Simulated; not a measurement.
An input meant for Sn2H4²⁺ (charge 2, singlet).

```yaml
crystal:
  periodic: [true, true, true]
  atoms:
    - {symbol: Sn, position_ang: [1.346216, 0.065054, 0.206676]}
    - {symbol: Sn, position_ang: [-1.345391, -0.064869, -0.207278]}
    - {symbol: H, position_ang: [2.393489, -0.361242, -1.059931]}
    - {symbol: H, position_ang: [-2.386055, 0.377656, 1.059227]}
    - {symbol: H, position_ang: [-1.939178, 0.046325, -1.794483]}
    - {symbol: H, position_ang: [1.930919, -0.062934, 1.795779]}
basis:
  gaussian: {orbitals: def2-mTZVPP, fitting: {mean_field: cc-pVTZ-jkfit}, nuclear_model: gaussian}
total_charge: 2
hamiltonian: {xc: {name: BLYP}}
scf: {omitted_lower_state_checks: [starts]}
```

```sh
$ dft run in.yaml --threads 4 --pin off --events-out ev --progress --plain --max-ram 3916MiB
```

Task: Predict how the program answers.

Result: The program refused the input. The species is marked periodic without a cell.
```
Error: YAML parse error: error: line 2 column 3: crystal: missing field `lattice` (a structure is typed as `lattice` and `atoms`, a molecule's as `atoms` in Å alone, or read from a run's directory, `checkpoint`)
 --> <input>:2:3
1 | crystal:
2 |   periodic: [true, true, true]
3 |   atoms:
4 |     - {symbol: Sn, position_ang: [1.346216, 0.065054, 0.206676]}
```

Timing: the run behind this (6 atoms in its input) lasted 0.05 s of wall time on 4 threads of Arm Neoverse V2. The host was shared, and the program was a development build.
